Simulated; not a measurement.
Pa75+, 16 electrons, occupied as [Ne] 3s2 3p4. All-electron calculation, scalar-relativistic Kohn-Sham, LDA (Slater exchange, Perdew-Wang correlation), spin-polarised, spherical densities, point nucleus; open shells are filled with parallel spins first (spin-orbit coupling, left out, can overturn this in heavy ions). Program: a radial shooting solver on a logarithmic mesh with Libxc functionals.

Radial electron density D(r) = 4 pi r^2 rho(r):

r (bohr),D(r) (e/bohr),spin D(r)
0.001787,43.08,0.00485
0.001999,48.96,0.00735
0.002218,54.90,0.0107
0.002461,61.28,0.0153
0.002753,68.62,0.0224
0.003055,75.77,0.0317
0.003389,83.17,0.0446
0.003791,91.25,0.0638
0.004207,98.68,0.0887
0.004705,106.4,0.126
0.005221,113.0,0.172
0.005793,118.9,0.236
0.006479,124.1,0.327
0.00719,127.5,0.441
0.008042,129.6,0.604
0.008923,129.9,0.802
0.009901,128.7,1.05
0.01107,125.8,1.40
0.01229,122.0,1.80
0.01363,117.9,2.28
0.01525,113.7,2.89
0.01692,111.1,3.54
0.01893,110.5,4.30
0.021,112.8,5.03
0.0233,118.0,5.72
0.02607,126.7,6.32
0.02892,136.6,6.65
0.03209,146.6,6.65
0.0359,155.3,6.20
0.03983,159.1,5.32
0.04455,156.5,3.93
0.04943,147.2,2.43
0.05485,131.7,1.02
0.06135,110.6,0.0791
0.06808,90.40,0.177
0.07614,71.90,1.68
0.08449,60.50,4.42
0.09375,55.45,8.11
0.1049,55.49,12.4
0.1164,57.42,15.6
0.1291,57.71,17.3
0.1444,53.59,16.9
0.1602,45.30,14.7
0.1792,33.41,11.1
0.1989,22.20,7.48
0.2207,12.93,4.43
0.2468,6.155,2.15
0.2739,2.629,0.938
0.3039,0.9476,0.345
0.3399,0.2564,0.0956
0.3771,0.06158,0.0235
0.4218,0.01029,0.00402
0.4681,0.001507,0.000602

D(r) has 3 maxima, at r = 0.00864, 0.0405, 0.124 bohr, and minima at 0.0183, 0.0984 bohr, inside which lie 1.90, 10.52 electrons.

Cost: the calculation behind this needed 0.16 s of wall time on one thread (processor not recorded).
